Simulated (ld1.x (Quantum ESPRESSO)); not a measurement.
## Reading a pseudo-wave (Es)

Columns: radius, all-electron u(r) and pseudo u(r) of the 6s shell (level -58.16 eV) of einsteinium in the configuration [Xe] 4f14 5d10 5f11 6s2 6p6 6d0 7s2 7p0; PBE, scalar-relativistic, TM semilocal scheme, ld1.x (Quantum ESPRESSO) 7.5.

```json
{"r (bohr)": "0.188", "all-electron": "-0.3327", "pseudo": "-0.0859"}
{"r (bohr)": "0.375", "all-electron": "0.3534", "pseudo": "-0.1999"}
{"r (bohr)": "0.562", "all-electron": "0.4436", "pseudo": "-0.3738"}
{"r (bohr)": "0.750", "all-electron": "-0.3190", "pseudo": "-0.6241"}
{"r (bohr)": "0.938", "all-electron": "-0.8825", "pseudo": "-0.8953"}
{"r (bohr)": "1.125", "all-electron": "-1.0706", "pseudo": "-1.0514"}
{"r (bohr)": "1.312", "all-electron": "-1.0206", "pseudo": "-1.0183"}
{"r (bohr)": "1.500", "all-electron": "-0.8660", "pseudo": "-0.8660"}
{"r (bohr)": "1.688", "all-electron": "-0.6877", "pseudo": "-0.6877"}
{"r (bohr)": "1.875", "all-electron": "-0.5248", "pseudo": "-0.5248"}
{"r (bohr)": "2.062", "all-electron": "-0.3898", "pseudo": "-0.3898"}
{"r (bohr)": "2.250", "all-electron": "-0.2836", "pseudo": "-0.2836"}
{"r (bohr)": "2.438", "all-electron": "-0.2036", "pseudo": "-0.2036"}
{"r (bohr)": "2.625", "all-electron": "-0.1450", "pseudo": "-0.1450"}
{"r (bohr)": "2.812", "all-electron": "-0.1025", "pseudo": "-0.1025"}
{"r (bohr)": "3.000", "all-electron": "-0.0720", "pseudo": "-0.0720"}
{"r (bohr)": "3.188", "all-electron": "-0.0503", "pseudo": "-0.0503"}
{"r (bohr)": "3.375", "all-electron": "-0.0351", "pseudo": "-0.0351"}
{"r (bohr)": "3.562", "all-electron": "-0.0244", "pseudo": "-0.0244"}
{"r (bohr)": "3.750", "all-electron": "-0.0169", "pseudo": "-0.0169"}
{"r (bohr)": "3.938", "all-electron": "-0.0117", "pseudo": "-0.0117"}
{"r (bohr)": "4.125", "all-electron": "-0.0081", "pseudo": "-0.0081"}
{"r (bohr)": "4.312", "all-electron": "-0.0056", "pseudo": "-0.0056"}
{"r (bohr)": "4.500", "all-electron": "-0.0038", "pseudo": "-0.0038"}
{"r (bohr)": "4.688", "all-electron": "-0.0026", "pseudo": "-0.0026"}
{"r (bohr)": "4.875", "all-electron": "-0.0018", "pseudo": "-0.0018"}
```

Task: How many radial nodes do the two functions have?

Result: The all-electron 6s function has n − l − 1 = 5 (the table is too coarse to show those close to the nucleus); the pseudo-wave has 0, since the states of the same l below it are removed with the core.

Task: At about which radius was the pseudo-wave matched?

Result: 1.55 bohr, where the columns begin to agree (steps of 0.19 bohr).

Task: Where does each function peak?

Result: Outermost all-electron maximum near 1.12 bohr, pseudo maximum near 1.12 bohr (to the table’s step).

Task: Is the pseudo-wave norm-conserving?

Result: Yes: the TM semilocal scheme keeps the norm inside the radius equal to the all-electron one, which fixes the energy derivative of the logarithmic derivative at the level.

Timing: the run behind this needed 2 s of wall time on one thread (processor not recorded).
